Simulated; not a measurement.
**Which method gave which barrier?**

Saddle point of CH3Cl3FSi, doublet (SiHCl₃ ([Cl][SiH]([Cl])[Cl]) + CH₂F ([CH2][F]) → SiCl₃ ([Cl][Si]([Cl])[Cl]) + CH₃F ([CH3][F]); bonds formed: H1–C6; bonds broken: H1–Si2), PBE0-D4/def2-TZVP structure:

```xyz
9
angstrom
H -0.1038 -0.1689 -0.0384
Si 0.5599 1.1431 -0.6878
Cl 0.1784 1.1795 -2.6951
Cl -0.2244 2.8229 0.1639
Cl 2.5797 1.1274 -0.4001
C -0.6995 -1.3983 0.7479
F -0.3486 -1.1566 2.0178
H -0.1728 -2.2453 0.3153
H -1.7690 -1.3039 0.5765
```

Computed with an electronic-structure code (basis: def2-TZVPP, with def2-QZVPP for the basis limit); correlated methods freeze the cores; orbitals are unrestricted. B3LYP uses VWN-RPA correlation. Extrapolation: Hartree–Fock as exp(−7.88 √X), correlation as X^−2.97. Four methods, as single points on the PBE0-D4 structures, gave these electronic barriers from the start structure: 0.073, 0.276, 0.466, 0.867 eV.

The methods were, in alphabetical order, B3LYP-D4, BHLYP-D4, HF, PBE-D4. Which gave which? (Judge from chemistry; the calculation decides.)

By the calculation: PBE-D4 0.073; B3LYP-D4 0.276; BHLYP-D4 0.466; HF 0.867 eV. For comparison, CCSD(T) at an estimated basis limit (MP2 extrapolated from triple and quadruple zeta, plus CCSD(T) − MP2 in triple zeta) gives 0.445 eV.

No T1 diagnostic of these runs exceeds 0.013. ⟨S²⟩ of the unrestricted Hartree–Fock references: 0.75 to 0.78 (a pure state has 0.75). The end structure is not quite a true minimum (one mode of 25i cm⁻¹).

Radical steps of this kind take place in plasma deposition and etching.

Labels in which every atom is bracketed show which atoms are joined, not bond orders.

For scale, one of the runs: CCSD(T)/def2-TZVPP, 272 basis functions, launched by `dft run in.yaml --threads 5 --pin off --events-out ev --progress --plain --max-ram 66560MiB --backend cuda --devices 0, --max-vram 37GiB`. Time: 45 s of wall clock on 5 CPU threads of an AMD EPYC 7R13 and a share of one NVIDIA H100; the host was shared. Peak host memory: 0.89 GiB.
